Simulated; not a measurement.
`C[O][Ga]([OH])[O]C` + H₂ → `C[O][GaH][OH]` + CH₃OH  (hydrogenolysis of a Ga–O bond)

Program: an electronic-structure code. Geometries: PBE0-D4/def2-TZVP. ΔE: electronic, gas phase. CCSD(T)/CBS is the MP2 limit (def2-TZVPP, def2-QZVPP) plus CCSD(T) − MP2 in def2-TZVPP, frozen cores. This one scheme is used for every species. DFT in def2-TZVPP. B3LYP here is the variant with VWN-RPA as its local correlation; programs differ in this. For Ga outer-core shells are correlated without core-valence functions, which leaves a few kJ/mol of doubt a bond. Scalar relativity is left out up to krypton. One conformer a species, not always the lowest.

Question: Is it downhill or uphill in electronic energy at CCSD(T)/CBS, and by how much? (Estimate.)

Answer: The calculation gave: Uphill: ΔE = +26.4 kJ/mol.

Question: What do these levels give: ωB97X-V, ωB97M-V, B2PLYP, PBE, B3LYP, HF/def2-TZVPP, SCS-MP2/def2-TZVPP, CCSD/def2-TZVPP, HF/def2-QZVPP, HF/CBS(def2), MP2/CBS(def2), CCSD/CBS(def2)? (An estimate is asked.)

Answer: The calculation gave: ωB97X-V 22.5, ωB97M-V 19.3, B2PLYP 23.9, PBE 13.5, B3LYP 14.6, HF/def2-TZVPP 13.7, SCS-MP2/def2-TZVPP 32.9, CCSD/def2-TZVPP 25.3, HF/def2-QZVPP 13.6, HF/CBS(def2) 13.6, MP2/CBS(def2) 33.0, CCSD/CBS(def2) 22.4 kJ/mol.

Largest T1 diagnostic among the species: 0.015.

In def2-TZVPP, CCSD(T) changes the Hartree–Fock value by +15.7 kJ/mol (the triples alone add +4.1 kJ/mol) and MP2 changes it by +22.3 kJ/mol. The D4 term adds +9.0 kJ/mol with B3LYP and +5.1 kJ/mol with PBE0; it sums over pairs of atoms, weighted by their polarisabilities, and B3LYP, whose exchange is more repulsive, gets the larger term.

Wall times of runs on species here (2 to 13 atoms): PBE0-D4/def2-TZVPP single point (4 runs), 0.05 to 3.7 s each on 2 threads, plus one NVIDIA H100 GPU for one of the runs; CCSD(T)/def2-QZVPP single point (3 runs), 0.15 to 87 s each on 2 threads, plus one NVIDIA H100 GPU for one of the runs. The processor was AMD EPYC 7R13 (where recorded). Some hosts and some GPUs were shared with other jobs. The program was a development build.
